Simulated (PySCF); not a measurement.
A side-by-side comparison of computed properties.

First species: 2-methoxybenzyl alcohol, C₈H₁₀O₂.
InChI=1S/C8H10O2/c1-10-8-5-3-2-4-7(8)6-9/h2-5,9H,6H2,1H3

Second species: cis-RuMe2(CO)4, C6H6O4Ru (singlet state).
SMILES: `[CH3][Ru]([CH3])(<-[C-]#[O+])(<-[C-]#[O+])(<-[C-]#[O+])<-[C-]#[O+]`

Levels: CAM-B3LYP/def2-SVPD for dipole moment, HOMO energy, LUMO energy, HOMO–LUMO gap and static isotropic polarisability; TDDFT CAM-B3LYP/def2-SVPD for lowest singlet excitation; TDA CAM-B3LYP/def2-SVPD for lowest triplet excitation (Tamm–Dancoff); PBE0-D3(BJ)/def2-SVP for rotational constant A and rotational constant C. Geometries: PBE0-D3(BJ)/def2-SVP. Each species is one conformer at its optimised geometry, gas phase (atoms past krypton carry core potentials, spin–orbit coupling is left out). Electronic properties by PySCF.

The conformers computed, where there is a choice (atom-mapped SMILES and torsion angles):
- `[CH3:1][O:2][c:3]1[cH:4][cH:5][cH:6][cH:7][c:8]1[CH2:9][OH:10]`: C1–O2–C3–C4 2°, C7–C8–C9–O10 124°, H–O10–C9–C8 58°

Values for the first species:

| Property | Result |
| --- | --- |
| Dipole moment | 3.16 D |
| HOMO energy | -7.86 eV |
| LUMO energy | 0.65 eV |
| HOMO–LUMO gap | 8.51 eV |
| Lowest singlet excitation | 5.22 eV |
| Lowest triplet excitation (Tamm–Dancoff) | 3.97 eV |
| Static isotropic polarisability | 102.3 au |
| Rotational constant A | 1.744 GHz |
| Rotational constant C | 0.788 GHz |

Estimate the same properties for the second species, and the change in each.

```csv
property,first,second,second less first
dipole moment,3.16 D,0.71 D,-2.45 D
HOMO energy,-7.86 eV,-9.15 eV,-1.29 eV
LUMO energy,0.65 eV,-0.30 eV,-0.95 eV
HOMO–LUMO gap,8.51 eV,8.85 eV,+0.34 eV
lowest singlet excitation,5.22 eV,5.44 eV,+0.22 eV
lowest triplet excitation (Tamm–Dancoff),3.97 eV,5.00 eV,+1.03 eV
static isotropic polarisability,102.3 au,122.0 au,+19.7 au
rotational constant A,1.744 GHz,0.898 GHz,-0.846 GHz
rotational constant C,0.788 GHz,0.742 GHz,-0.046 GHz
```

On the first: No computed singlet falls in the visible range (750 to 380 nm, 1.65 to 3.26 eV); S1 lies 1.96 eV above its blue end. The polarisability is 15.16 Å³ as a volume (1 au = 0.148185 Å³), or 1.38 au for each of the 74 electrons.

On the second: The principal polarisabilities are 120.0, 121.5 and 124.5 au; their mean is the isotropic value. The dipole equals about 2.4 × 10⁻³⁰ C·m (1 D = 3.33564 × 10⁻³⁰ C·m). Atoms past krypton carry effective core potentials; spin–orbit coupling is left out.

Wall time of the runs with 17 to 20 atoms in the input: PBE0-D3(BJ)/def2-SVP geometry optimisation (2 runs), 2.2 to 4 min each; TDDFT CAM-B3LYP/def2-SVPD (2 runs), 2.9 to 5.3 min each. They ran on one thread of Arm Neoverse V2 (where recorded). The times give a sense of scale, and aren't a controlled comparison. Some hosts were shared, so the times are rough.
